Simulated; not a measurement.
`N[SiH2]B(F)F` + `C=CC(O)F` → `C=C[SiH2]N` + `OC(F)B(F)F`  (formal exchange of groups at the Si–B bond)

Calculated with an electronic-structure code (gas phase, PBE0-D4/def2-TZVP geometries, no zero-point term in ΔE). CBS: MP2 limit from def2 TZ/QZ plus the TZ coupled-cluster correction, frozen cores. Functionals use def2-TZVPP. B3LYP here is the variant with VWN-RPA as its local correlation; programs differ in this. Each species was taken in one conformer, which may not be the lowest.

`N[SiH2]B(F)F`:

```xyz
9

N    -0.082   -0.012   -1.651
Si    0.516    0.435   -0.100
B    -0.413   -0.398    1.518
F    -0.037   -0.117    2.755
F    -1.421   -1.247    1.404
H    -0.985    0.324   -1.948
H     0.073   -0.948   -1.990
H     1.952    0.051   -0.025
H     0.396    1.912    0.039
```

`C=CC(O)F`:

Z-matrix (Å, degrees):
```
C
C 1 1.497
F 1 1.391 2 107.1
O 1 1.369 2 114.9 3 -122.6
H 1 1.095 2 111.8 3 115.9
C 2 1.323 1 123.9 3 140.8
H 2 1.086 1 114.9 3 -40.1
H 4 0.964 1 108.2 2 48.5
H 6 1.083 2 121.3 1 179.8
H 6 1.085 2 121.5 1 0.8
```

`C=C[SiH2]N`:

```xyz
11

C    -1.015   -1.460   -0.014
C    -1.046   -0.257   -0.580
Si    0.264    1.037   -0.293
N     1.530    0.561    0.762
H    -1.783   -2.209   -0.187
H    -0.207   -1.747    0.654
H    -1.881   -0.023   -1.242
H    -0.386    2.244    0.288
H     0.870    1.392   -1.605
H     2.258   -0.064    0.460
H     1.397    0.526    1.758
```

`OC(F)B(F)F`:

Z-matrix (Å, degrees):
```
C
F 1 1.386
B 1 1.595 2 110.4
O 1 1.380 2 110.6 3 -118.6
H 1 1.100 2 105.5 3 120.6
F 3 1.314 1 119.4 2 165.0
F 3 1.309 1 122.0 2 -14.2
H 4 0.962 1 109.7 2 -72.5
```

Problem. Is it downhill or uphill in electronic energy at CCSD(T)/CBS, and by how much? (An estimate is asked.)

Solution. The program gave: Downhill: ΔE = -0.25 eV.

Problem. What do these levels give: PBE-D4, r2SCAN-D4, ωB97X-V, B2PLYP, PBE, PBE0, B3LYP, MP2/def2-TZVPP, CCSD(T)/def2-TZVPP, HF/CBS(def2), MP2/CBS(def2), CCSD/CBS(def2)? (Best estimate.)

Solution. Computed: PBE-D4 -0.18, r2SCAN-D4 -0.23, ωB97X-V -0.22, B2PLYP -0.27, PBE -0.16, PBE0 -0.20, B3LYP -0.25, MP2/def2-TZVPP -0.29, CCSD(T)/def2-TZVPP -0.25, HF/CBS(def2) -0.33, MP2/CBS(def2) -0.30, CCSD/CBS(def2) -0.27 eV.

Largest T1 diagnostic among the species: 0.013.

From PBE to PBE0 (25 % exact exchange), in def2-TZVPP and without D4, ΔE moves by −0.03 eV.

Wall-clock times of runs on species here (8 to 11 atoms): PBE-D4/def2-TZVPP single point (4 runs), 1.2 to 6 s each; PBE0-D4/def2-TZVPP single point (4 runs), 1.2 to 6.5 s each; r2SCAN-D4/def2-TZVPP single point (4 runs), 2.1 to 12 s each; PBE0-D4/def2-TZVP relaxation (4 runs), 18 to 64 s each; PBE0-D4/def2-TZVP vibrational analysis (3 runs), 52 s to 5.3 min each; CCSD(T)/def2-TZVPP single point (4 runs), 48 s to 3.6 min each. They ran on 2 to 4 threads of various AMD EPYC and Arm Neoverse processors (where recorded). Some hosts were shared, so the times are rough. The program was a development build.
